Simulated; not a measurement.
**An input for CH6BNSi (SMILES [SiH4].BC#N)**

CH6BNSi has 10 atoms, charge 0, and is taken as a singlet. As SMILES, `[SiH4].BC#N`. The coordinates come from a GFN2-xTB relaxation.

```xyz
10

Si    0.6995   -0.0417   -1.5397
H     1.8815   -0.8644   -1.3079
H     0.0745    0.2688   -0.1997
H    -0.2948   -0.7409   -2.3485
H     1.0587    1.2388   -2.1468
B    -0.5830    0.5818    1.2075
C    -0.7230   -0.8511    1.7147
N    -0.8266   -1.9284    2.1012
H     0.2788    1.2264    1.6788
H    -1.5656    1.1107    0.8405
```

Settings wanted:

| Setting | Value |
| --- | --- |
| basis set | def2-SVPD |
| integral approximation | automatic |
| task | energy |
| method | DFT |
| functional | LC-wPBE |
| reference | RKS |
| accuracy | medium |

Write the input and the command.

One that was run (others would do as well):

input.yaml:
```yaml
crystal:
  periodic: [false, false, false]
  atoms:
    - {symbol: Si, position_ang: [0.699520, -0.041690, -1.539710]}
    - {symbol: H, position_ang: [1.881530, -0.864390, -1.307880]}
    - {symbol: H, position_ang: [0.074450, 0.268810, -0.199700]}
    - {symbol: H, position_ang: [-0.294810, -0.740890, -2.348460]}
    - {symbol: H, position_ang: [1.058680, 1.238780, -2.146830]}
    - {symbol: B, position_ang: [-0.582960, 0.581780, 1.207490]}
    - {symbol: C, position_ang: [-0.722970, -0.851060, 1.714660]}
    - {symbol: N, position_ang: [-0.826640, -1.928390, 2.101160]}
    - {symbol: H, position_ang: [0.278830, 1.226370, 1.678800]}
    - {symbol: H, position_ang: [-1.565620, 1.110690, 0.840490]}
basis:
  gaussian: {orbitals: def2-SVPD}
hamiltonian: {xc: {name: LC-wPBE}}
```

```bash
$ dft run input.yaml --threads 1 --pin off --max-ram 2610MiB --events-out events.jsonl --progress --plain --runs-dir runs
```

Calculated total energy: -410.38742 Eh.

Time and hardware: the run behind this (10 atoms in its input) needed 4.8 s on one thread of Intel Xeon at 2.7 GHz. The host was shared with other jobs. The program was a development build.
